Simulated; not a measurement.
Starting geometry of a relaxation: [Si(Me)2]+, ligands placed rigidly round Si1: bent 120.

```xyz
9

Si     0.0023     0.0024    -0.9969
C      1.6730     0.0024    -0.0323
H      1.7719     0.9168     0.5516
H      2.5567    -0.0818    -0.6670
H      1.6974    -0.8232     0.6780
C     -1.6661     0.0024    -0.0337
H     -2.2173    -0.9203    -0.2208
H     -2.3117     0.8334    -0.3208
H     -1.5061     0.0679     1.0418
```
Charge +1, spin multiplicity 2.

Question: Where does a relaxation with PBE0/def2-TZVP, unrestricted as run take it?

Answer: After 23 energy evaluations the energy has fallen by 4.72 kcal/mol and the intended bonds are there, in a shape that is bent, 121°. The end point (C2): minimum.

Final geometry:
```xyz
9

Si     0.0087     0.3477    -0.8699
C      1.5950    -0.0433    -0.0399
H      1.7662     0.7489     0.7047
H      2.4420    -0.0697    -0.7259
H      1.4973    -0.9963     0.4943
C     -1.5947     0.0694    -0.0271
H     -1.7678    -1.0175    -0.0264
H     -2.4315     0.5594    -0.5253
H     -1.5150     0.4012     1.0154
```

At the end point <S²> = 0.75. Bonds are judged by distance (1.2 times the sum of covalent radii, 1.32 for bridging hydrogen, 1.5 where pieces are held stiffly; atoms across a flat four-ring of two O, N, S or halogen bridges, and doubly bridged s-block atoms, are not joined).
